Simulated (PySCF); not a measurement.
PySCF job for C3H4BF3, SMILES F/C=C(\B(F)F)C, B3LYP/def2-TZVP. Coordinates come from a ωB97X-D3(BJ)/def2-SVP optimisation. The structure was generated by enumeration; whether it is a known compound was not checked. One conformer was computed; it need not be the lowest.

```python
import numpy as np
from pyscf import gto, scf, dft, lo
from pyscf.data import radii
from pyscf.prop.polarizability import rks as pol

mol = gto.M(
    atom='''
    C     2.02161584   -0.54987683    0.26434529
    C     0.68173397    0.11985645    0.05736066
    C     0.61747223    1.44845810   -0.08822732
    F    -0.51848563    2.11401936   -0.27530284
    B    -0.60193245   -0.76084583    0.01800490
    F    -0.49189971   -2.07878990    0.15989363
    F    -1.82437186   -0.28202118   -0.14898534
    H     2.04319785   -1.10095750    1.21799917
    H     2.84796354    0.17777467    0.27275774
    H     2.22196097   -1.28383073   -0.53237293
    H     1.48442255    2.12174164   -0.06972947
    ''',
    basis='def2-TZVP',
    charge=0,
    spin=0,
    max_memory=1600,
    verbose=4,
)
mf = dft.RKS(mol, xc='b3lyp').density_fit(auxbasis='def2-universal-jkfit')
mf.grids.level = 3
mf.conv_tol = 1e-10
mf.max_cycle = 100
mf.kernel()
mf.analyze()

# [left out here: the lines that compute and print the populations, bond orders and multipoles]
```

Log of the run:

```
PySCF version 2.14.0

[INPUT] verbose = 4
[INPUT] num. atoms = 11
[INPUT] num. electrons = 54
[INPUT] charge = 0
[INPUT] spin (= nelec alpha-beta = 2S) = 0
[INPUT] symmetry False subgroup None
[INPUT] Mole.unit = angstrom
[INPUT] Symbol           X                Y                Z      unit          X                Y                Z       unit  Magmom
[INPUT]  1 C      2.021615840000  -0.549876830000   0.264345290000 AA    3.820300266683  -1.039116610944   0.499540200419 Bohr   0.0
[INPUT]  2 C      0.681733970000   0.119856450000   0.057360660000 AA    1.288290493112   0.226495864763   0.108395937724 Bohr   0.0
[INPUT]  3 C      0.617472230000   1.448458100000  -0.088227320000 AA    1.166853404224   2.737189111908  -0.166725471504 Bohr   0.0
[INPUT]  4 F     -0.518485630000   2.114019360000  -0.275302840000 AA   -0.979795840223   3.994917612428  -0.520246968915 Bohr   0.0
[INPUT]  5 B     -0.601932450000  -0.760845830000   0.018004900000 AA   -1.137487475988  -1.437790241717   0.034024329900 Bohr   0.0
[INPUT]  6 F     -0.491899710000  -2.078789900000   0.159893630000 AA   -0.929555732653  -3.928343581512   0.302155169763 Bohr   0.0
[INPUT]  7 F     -1.824371860000  -0.282021180000  -0.148985340000 AA   -3.447563164763  -0.532942791527  -0.281541489175 Bohr   0.0
[INPUT]  8 H      2.043197850000  -1.100957500000   1.217999170000 AA    3.861084354800  -2.080508149786   2.301684851248 Bohr   0.0
[INPUT]  9 H      2.847963540000   0.177774670000   0.272757740000 AA    5.381871103347   0.335945438185   0.515437426955 Bohr   0.0
[INPUT] 10 H      2.221960970000  -1.283830730000  -0.532372930000 AA    4.198897692773  -2.426088470000  -1.006039033832 Bohr   0.0
[INPUT] 11 H      1.484422550000   2.121741640000  -0.069729470000 AA    2.805152072628   4.009510606686  -0.131769601111 Bohr   0.0

nuclear repulsion = 286.503555333827
number of shells = 93
number of NR pGTOs = 354
number of NR cGTOs = 241
basis = def2-TZVP
ecp = {}


[settings echo left out]
init E= -442.092945150544
  HOMO = -0.293730107908143  LUMO = -0.0943450151316156  gap/eV = 5.42554
cycle= 1 E= -441.29564766774  delta_E= 0.797  |g|= 0.839  |ddm|= 2.76
  HOMO = -0.256651755062531  LUMO = -0.0489963303896381  gap/eV = 5.65059
cycle= 2 E= -441.144967686958  delta_E= 0.151  |g|= 1.31  |ddm|= 1.41
  HOMO = -0.269604380025388  LUMO = -0.0504345149148016  gap/eV = 5.96392
cycle= 3 E= -441.409012912402  delta_E= -0.264  |g|= 0.0879  |ddm|= 0.866
  HOMO = -0.285682516965146  LUMO = -0.059576527699452  gap/eV = 6.15266
cycle= 4 E= -441.410485952849  delta_E= -0.00147  |g|= 0.0432  |ddm|= 0.102
  HOMO = -0.281289837631551  LUMO = -0.0566071344704966  gap/eV = 6.11393
cycle= 5 E= -441.410922198382  delta_E= -0.000436  |g|= 0.0134  |ddm|= 0.0356
  HOMO = -0.280582563179294  LUMO = -0.0561995575846232  gap/eV = 6.10577
cycle= 6 E= -441.410955345758  delta_E= -3.31e-05  |g|= 0.00514  |ddm|= 0.0111
  HOMO = -0.280807303466094  LUMO = -0.0562755942571265  gap/eV = 6.10982
cycle= 7 E= -441.41096146936  delta_E= -6.12e-06  |g|= 0.000894  |ddm|= 0.00378
  HOMO = -0.280823076910789  LUMO = -0.0562813398483257  gap/eV = 6.11009
cycle= 8 E= -441.410961574236  delta_E= -1.05e-07  |g|= 0.000343  |ddm|= 0.00114
  HOMO = -0.280818939970686  LUMO = -0.0562805272155273  gap/eV = 6.11000
cycle= 9 E= -441.410961591992  delta_E= -1.78e-08  |g|= 5.31e-05  |ddm|= 0.000279
  HOMO = -0.280815212508006  LUMO = -0.0562766671144885  gap/eV = 6.11001
cycle= 10 E= -441.410961592472  delta_E= -4.81e-10  |g|= 1.81e-05  |ddm|= 5.88e-05
  HOMO = -0.280816357524973  LUMO = -0.0562779808363985  gap/eV = 6.11000
cycle= 11 E= -441.410961592534  delta_E= -6.13e-11  |g|= 8.43e-06  |ddm|= 1.35e-05
  HOMO = -0.280816388978955  LUMO = -0.0562779099676014  gap/eV = 6.11000
Extra cycle  E= -441.410961592516  delta_E= 1.73e-11  |g|= 1.3e-05  |ddm|= 1.25e-05
converged SCF energy = -441.410961592516
**** SCF Summaries ****
Total Energy =                        -441.410961592516401
Nuclear Repulsion Energy =             286.503555333826853
One-electron Energy =                -1177.231686023690827
Two-electron Energy =                  449.317169097347573
Two-electron Coulomb Energy =          502.646830891614400
DFT Exchange-Correlation Energy =      -53.329661794266812
HOMO-LUMO gap [eV] =                     6.110003228721623
**** MO energy ****
MO #1   energy= -24.7129061693522  occ= 2
MO #2   energy= -24.6969254512781  occ= 2
MO #3   energy= -24.6949121953603  occ= 2
MO #4   energy= -10.2818710287469  occ= 2
MO #5   energy= -10.1903474633087  occ= 2
MO #6   energy= -10.1881137325307  occ= 2
MO #7   energy= -6.84948065315482  occ= 2
MO #8   energy= -1.25196498557374  occ= 2
MO #9   energy= -1.23838127172004  occ= 2
MO #10  energy= -1.20951323993086  occ= 2
MO #11  energy= -0.816105238414547 occ= 2
MO #12  energy= -0.706202556465936 occ= 2
MO #13  energy= -0.620757248528175 occ= 2
MO #14  energy= -0.579187462513644 occ= 2
MO #15  energy= -0.551583479738795 occ= 2
[...]
pop of  2 C 3py           0.00958
pop of  2 C 3pz           0.00132
pop of  2 C 4px           0.00069
pop of  2 C 4py           0.00103
pop of  2 C 4pz           0.00021
pop of  2 C 3dxy          0.00190
pop of  2 C 3dyz          0.00208
pop of  2 C 3dz^2         0.00189
pop of  2 C 3dxz          0.00214
pop of  2 C 3dx2-y2       0.00414
pop of  2 C 4dxy          0.00097
pop of  2 C 4dyz          0.00005
pop of  2 C 4dz^2         0.00007
pop of  2 C 4dxz          0.00008
pop of  2 C 4dx2-y2       0.00009
pop of  2 C 4f-3          0.00100
pop of  2 C 4f-2          0.00015
pop of  2 C 4f-1          0.00064
pop of  2 C 4f+0          0.00038
pop of  2 C 4f+1          0.00047
pop of  2 C 4f+2          0.00007
pop of  2 C 4f+3          0.00035
pop of  3 F 1s            1.99996
pop of  3 F 2s            1.82269
pop of  3 F 3s            0.00430
pop of  3 F 4s            0.00066
pop of  3 F 5s            0.00002
pop of  3 F 2px           1.65668
pop of  3 F 2py           1.85474
pop of  3 F 2pz           1.88893
pop of  3 F 3px           0.00245
pop of  3 F 3py           0.00315
pop of  3 F 3pz           0.00175
pop of  3 F 4px           0.00017
pop of  3 F 4py           0.00012
pop of  3 F 4pz           0.00017
pop of  3 F 3dxy          0.00292
pop of  3 F 3dyz          0.00045
pop of  3 F 3dz^2         0.00115
pop of  3 F 3dxz          0.00127
pop of  3 F 3dx2-y2       0.00167
pop of  3 F 4dxy          0.00031
pop of  3 F 4dyz          0.00003
pop of  3 F 4dz^2         0.00013
pop of  3 F 4dxz          0.00010
pop of  3 F 4dx2-y2       0.00017
pop of  3 F 4f-3          0.00015
pop of  3 F 4f-2          0.00005
pop of  3 F 4f-1          0.00002
pop of  3 F 4f+0          0.00003
pop of  3 F 4f+1          0.00006
pop of  3 F 4f+2          0.00002
pop of  3 F 4f+3          0.00006
pop of  4 B 1s            1.99963
pop of  4 B 2s            0.66403
pop of  4 B 3s            0.01030
pop of  4 B 4s            0.00046
pop of  4 B 5s            0.00101
pop of  4 B 2px           0.64179
pop of  4 B 2py           0.57218
pop of  4 B 2pz           0.41459
pop of  4 B 3px           0.01917
pop of  4 B 3py           0.02051
pop of  4 B 3pz           0.00421
pop of  4 B 4px           0.00197
pop of  4 B 4py           0.00222
pop of  4 B 4pz           0.00023
pop of  4 B 3dxy          0.00419
pop of  4 B 3dyz          0.00380
pop of  4 B 3dz^2         0.00102
pop of  4 B 3dxz          0.00267
pop of  4 B 3dx2-y2       0.00191
pop of  4 B 4dxy          0.00111
pop of  4 B 4dyz          0.00033
pop of  4 B 4dz^2         0.00017
pop of  4 B 4dxz          0.00036
pop of  4 B 4dx2-y2       0.00188
pop of  4 B 4f-3          0.00060
pop of  4 B 4f-2          0.00007
pop of  4 B 4f-1          0.00052
pop of  4 B 4f+0          0.00058
pop of  4 B 4f+1          0.00059
pop of  4 B 4f+2          0.00022
pop of  4 B 4f+3          0.00061
pop of  5 F 1s            1.99996
pop of  5 F 2s            1.77178
pop of  5 F 3s            0.00281
pop of  5 F 4s            0.00085
pop of  5 F 5s            0.00003
pop of  5 F 2px           1.92487
pop of  5 F 2py           1.74213
pop of  5 F 2pz           1.84073
pop of  5 F 3px           0.00342
pop of  5 F 3py           0.00029
pop of  5 F 3pz           0.00100
pop of  5 F 4px           0.00016
pop of  5 F 4py           0.00045
pop of  5 F 4pz           0.00017
pop of  5 F 3dxy          0.00135
pop of  5 F 3dyz          0.00172
pop of  5 F 3dz^2         0.00120
pop of  5 F 3dxz          0.00004
pop of  5 F 3dx2-y2       0.00382
pop of  5 F 4dxy          0.00013
pop of  5 F 4dyz          0.00018
pop of  5 F 4dz^2         0.00019
pop of  5 F 4dxz          0.00001
pop of  5 F 4dx2-y2       0.00061
pop of  5 F 4f-3          0.00019
pop of  5 F 4f-2          0.00000
pop of  5 F 4f-1          0.00009
pop of  5 F 4f+0          0.00003
pop of  5 F 4f+1          0.00000
pop of  5 F 4f+2          0.00006
pop of  5 F 4f+3          0.00007
pop of  6 F 1s            1.99996
pop of  6 F 2s            1.76856
pop of  6 F 3s            0.00283
pop of  6 F 4s            0.00090
pop of  6 F 5s            0.00003
pop of  6 F 2px           1.76189
pop of  6 F 2py           1.89922
pop of  6 F 2pz           1.83693
pop of  6 F 3px           0.00068
pop of  6 F 3py           0.00285
pop of  6 F 3pz           0.00099
pop of  6 F 4px           0.00042
pop of  6 F 4py           0.00023
pop of  6 F 4pz           0.00017
pop of  6 F 3dxy          0.00257
pop of  6 F 3dyz          0.00027
pop of  6 F 3dz^2         0.00125
pop of  6 F 3dxz          0.00161
pop of  6 F 3dx2-y2       0.00281
pop of  6 F 4dxy          0.00035
pop of  6 F 4dyz          0.00003
pop of  6 F 4dz^2         0.00020
pop of  6 F 4dxz          0.00017
pop of  6 F 4dx2-y2       0.00042
pop of  6 F 4f-3          0.00018
pop of  6 F 4f-2          0.00003
pop of  6 F 4f-1          0.00001
pop of  6 F 4f+0          0.00003
pop of  6 F 4f+1          0.00008
pop of  6 F 4f+2          0.00004
pop of  6 F 4f+3          0.00009
pop of  7 H 1s            0.87079
pop of  7 H 2s            0.00405
pop of  7 H 3s            0.00257
pop of  7 H 2px           0.00007
pop of  7 H 2py           0.00022
pop of  7 H 2pz           0.00051
pop of  8 H 1s            0.88362
pop of  8 H 2s            0.00389
pop of  8 H 3s            0.00232
pop of  8 H 2px           0.00051
pop of  8 H 2py           0.00023
pop of  8 H 2pz           0.00003
pop of  9 H 1s            0.87068
pop of  9 H 2s            0.00406
pop of  9 H 3s            0.00257
pop of  9 H 2px           0.00010
pop of  9 H 2py           0.00035
pop of  9 H 2pz           0.00035
pop of  10 H 1s           0.87023
pop of  10 H 2s           0.00616
pop of  10 H 3s           0.00328
pop of  10 H 2px          0.00072
pop of  10 H 2py          0.00064
pop of  10 H 2pz          0.00017
 [note: PySCF takes these on meta-Lowdin orbitals]
 ** Mulliken atomic charges  **
charge of    0C =     -0.31168
charge of    1C =     -0.17403
charge of    2C =      0.21522
charge of    3F =     -0.24436
charge of    4B =      0.62707
charge of    5F =     -0.29831
charge of    6F =     -0.28578
charge of    7H =      0.12178
charge of    8H =      0.10940
charge of    9H =      0.12189
charge of   10H =      0.11879
Dipole moment(X, Y, Z, Debye):  2.63839,  0.65321,  0.20112
Mulliken charges [-0.3243 -0.1267  0.1165 -0.1741  0.5219 -0.2478 -0.2329  0.1252  0.1066
  0.1253  0.1102] spin [0. 0. 0. 0. 0. 0. 0. 0. 0. 0. 0.]
lowdin charges [-0.2413 -0.1502 -0.2065  0.1994 -0.8109  0.3372  0.3492  0.1332  0.125
  0.1333  0.1315] spin [0. 0. 0. 0. 0. 0. 0. 0. 0. 0. 0.]
meta_lowdin charges [-0.3117 -0.174   0.2152 -0.2444  0.6271 -0.2983 -0.2858  0.1218  0.1094
  0.1219  0.1188] spin [0. 0. 0. 0. 0. 0. 0. 0. 0. 0. 0.]
IAO charges [-0.3929 -0.2336  0.2031 -0.2533  0.7285 -0.3258 -0.3135  0.1505  0.1381
  0.1506  0.1483] spin [0. 0. 0. 0. 0. 0. 0. 0. 0. 0. 0.]
bond order C1-C2: Mayer 0.914, Wiberg (Lowdin) 1.197
bond order C1-C3: Mayer 0.046, Wiberg (Lowdin) 0.231
bond order C2-C3: Mayer 1.745, Wiberg (Lowdin) 1.879
bond order C2-F4: Mayer -0.010, Wiberg (Lowdin) 0.164
bond order C3-F4: Mayer 1.078, Wiberg (Lowdin) 1.779
bond order C1-B5: Mayer 0.000, Wiberg (Lowdin) 0.182
bond order C2-B5: Mayer 1.040, Wiberg (Lowdin) 1.128
bond order C3-B5: Mayer 0.069, Wiberg (Lowdin) 0.326
bond order B5-F6: Mayer 1.175, Wiberg (Lowdin) 2.060
bond order B5-F7: Mayer 1.208, Wiberg (Lowdin) 2.087
bond order C1-H8: Mayer 0.960, Wiberg (Lowdin) 0.889
bond order C1-H9: Mayer 0.978, Wiberg (Lowdin) 0.893
bond order C1-H10: Mayer 0.960, Wiberg (Lowdin) 0.889
bond order C2-H11: Mayer -0.038, Wiberg (Lowdin) 0.104
bond order C3-H11: Mayer 0.987, Wiberg (Lowdin) 0.863
dipole / D [2.6384 0.6532 0.2011] traceless quadrupole (Buckingham) / D A [[ 0.5126  2.6603 -0.4449]
 [ 2.6603 -2.7636  0.7844]
 [-0.4449  0.7844  2.2511]]
ESP charges [-0.5613 -0.0632 -0.0211 -0.1333  0.6877 -0.2898 -0.2882  0.1702  0.1578
  0.1701  0.1712]
Isotropic polarizability 50.2349217838
Polarizability anisotropy 23.2359561724
```

The calculation finished and met its thresholds.

Cost: around 90 core-seconds (rough).
